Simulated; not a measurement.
Species: the einsteinium ion Es64+. Configuration: [Ar] 3d10 4s2 4p5.

All-electron calculation, scalar-relativistic Kohn-Sham, PBEsol, spin-polarised, spherical densities, finite nucleus; open shells are filled with parallel spins first (spin-orbit coupling, left out, can overturn this in heavy ions); Fermi nuclear charge, rms radius 5.85 fm (estimated from 0.836 A^(1/3) + 0.57 fm). Program: a radial shooting solver on a logarithmic mesh with Libxc functionals.

Energy parts (eV):
| part | energy |
|---|---|
| total | -823680.11 |
| kinetic | 1020219.19 |
| electron-nucleus | -1967650.74 |
| Hartree | 133842.45 |
| exchange-correlation | -10091.01 |

Orbitals (lengths in bohr, moments of r in powers of bohr; r(max) is where P^2 peaks):
1s up: occ. 1; eigenvalue (eV) -142917.7; <1/r> 140.8; r(max) 0.007068
1s down: occ. 1; eigenvalue (eV) -142916.0; <1/r> 140.8; r(max) 0.007068
2s up: occ. 1; eigenvalue (eV) -30686.83; <1/r> 33.29; r(max) 0.04296
2s down: occ. 1; eigenvalue (eV) -30685.84; <1/r> 33.29; r(max) 0.04296
2p up: occ. 3; eigenvalue (eV) -25549.29; <1/r> 26.59; r(max) 0.03754
2p down: occ. 3; eigenvalue (eV) -25547.88; <1/r> 26.59; r(max) 0.03754
3s up: occ. 1; eigenvalue (eV) -10684.92; <1/r> 12.37; r(max) 0.1214
3s down: occ. 1; eigenvalue (eV) -10683.54; <1/r> 12.37; r(max) 0.1214
3p up: occ. 3; eigenvalue (eV) -9265.033; <1/r> 10.52; r(max) 0.1256
3p down: occ. 3; eigenvalue (eV) -9263.498; <1/r> 10.52; r(max) 0.1256
3d up: occ. 5; eigenvalue (eV) -8213.103; <1/r> 9.668; r(max) 0.1026
3d down: occ. 5; eigenvalue (eV) -8211.671; <1/r> 9.669; r(max) 0.1026
4s up: occ. 1; eigenvalue (eV) -5154.120; <1/r> 5.991; r(max) 0.2567
4s down: occ. 1; eigenvalue (eV) -5148.245; <1/r> 5.992; r(max) 0.2566
4p up: occ. 3; eigenvalue (eV) -4627.401; <1/r> 5.301; r(max) 0.2721
4p down: occ. 2; eigenvalue (eV) -4621.465; <1/r> 5.301; r(max) 0.2720

The highest occupied level is 4p down at -4621.5 eV. Summed over all electrons, <r^2> = 0.9429 bohr^2, which gives a Langevin (diamagnetic) susceptibility term of -0.747 x 10^-6 cm^3/mol. The spin density at the nucleus is -97.21 e/bohr^3 (1s -91.42, 2s 28.09, 3s 16.13, 4s -50.01).

Run time: the run behind this took 0.16 s of wall time on one thread (processor not recorded).
